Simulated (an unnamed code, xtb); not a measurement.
## C4H6Mg: which of two isomers lies lower

Structure I: `CCC#[C][MgH]`, a singlet. Structure II: `C=C/C=[CH]\[MgH]`, a singlet. Both are isolated molecules in the gas phase, relaxed with B3LYP-D3(BJ)/def2-SVP; the shapes shown needn't be the lowest conformers.

I (Å):

```xyz
11

C     0.2577    2.0628   -3.0361
C     0.5841    0.6279   -2.5928
C    -0.5583   -0.0729   -2.0080
C    -1.5343   -0.6384   -1.5208
Mg   -3.1384   -1.5701   -0.7192
H     1.1473    2.5468   -3.4686
H    -0.0852    2.6679   -2.1830
H    -0.5410    2.0666   -3.7935
H     0.9598    0.0488   -3.4557
H     1.4113    0.6443   -1.8605
H    -4.4794   -2.3476   -0.0488
```

II (Å):

```tsv
atom	x (Å)	y (Å)	z (Å)
C	0.2722	2.5495	-2.5999
C	-0.3084	1.3902	-2.2492
C	-0.1356	0.1153	-2.9389
C	-0.7250	-1.0515	-2.5788
Mg	-2.0114	-1.2557	-0.9464
H	0.9405	2.6066	-3.4649
H	0.1010	3.4717	-2.0398
H	-0.9729	1.3855	-1.3703
H	0.5355	0.1633	-3.8116
H	-0.4676	-1.9033	-3.2277
H	-3.0606	-1.4594	0.3715
```

Energies in hartree; the thermal terms are from B3LYP-D3(BJ)/def2-SVP harmonic frequencies (ideal gas, rigid rotor, one conformer each, 1000 K, 1 atm) and include the zero-point energy:

|  | I | II |
| --- | --- | --- |
| E, CCSD(T)/def2-SVP | −354.971876 | −354.962678 |
| E, MP2/def2-SVP | −354.904273 | −354.889095 |
| E, MP2/def2-TZVPP | −355.423873 | −355.408743 |
| zero-point energy | 0.080487 | 0.079402 |
| H(1000 K) − E | 0.131038 | 0.130129 |
| G(1000 K) − E | −0.067835 | −0.066982 |

**Question.** Correct the CCSD(T) difference for the basis set by the MP2 change, then work out ΔE, ΔE₀, ΔH and ΔG for I → II in kcal/mol (1 Eh = 627.51 kcal/mol) and the equilibrium ratio [II]/[I].

**Answer.** 1. Differences II − I: CCSD(T) +0.009198, MP2 in the small set +0.015178, MP2 in the large set +0.015130 Eh.
2. ΔE = +0.009198 + (+0.015130 − (+0.015178)) = +0.009150 Eh = +5.74 kcal/mol.
3. ΔE₀ = ΔE + ΔZPE = +0.009150 + (−0.001085) Eh = +5.06 kcal/mol.
4. ΔH = ΔE + (−0.000909) Eh = +5.17 kcal/mol.
5. ΔG = ΔE + (+0.000853) Eh = +6.28 kcal/mol, so ΔS = (ΔH − ΔG)/T = −4.6 J/(mol K).
6. kT = 3.1668 mEh, so K = [II]/[I] = exp(−ΔG/kT) = exp(−3.16) ≈ 0.042.

Structure I is favoured at this temperature. An error of 1 kcal/mol in ΔG would change K by a factor of 1.7. Mirror images and further conformers aren't counted.

As drawn, II has 2 C=C in place of 1 C–C, 1 C≡C.

Other levels gave ΔE = +1.8 (B3LYP-D3(BJ)/def2-SVP); +8.3 (HF/def2-SVP); +9.5 (MP2/def2-SVP); +5.8 (CCSD(T)/def2-SVP) kcal/mol. The correlated steps freeze 5 core orbitals; the last core shell of Mg is correlated, in a basis made for valence electrons. Programs: unnamed code.
